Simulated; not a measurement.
The gradient vanishes at this geometry of CHClSi.

```xyz
4

Si    -0.0606    -0.0015     0.0048
Cl     1.9813    -0.0877    -0.1191
C     -1.2610    -1.1636     0.6647
H     -0.6597     1.2528    -0.5504
```
Charge 0, spin multiplicity 1.

A frequency calculation with PBE-D3(BJ)/def2-TZVP, restricted as run follows. What does it show?

Minimum. Harmonic wavenumbers (cm⁻¹): 60, 272, 512, 598, 907, 2143. The finite-difference Hessian keeps the D3 coordination weights fixed. Another start of this set ends 2.52 eV lower at this level (bonds 1 Cl–Si, 1 C–Cl, 1 C–H, 1 C–Si; Cs).
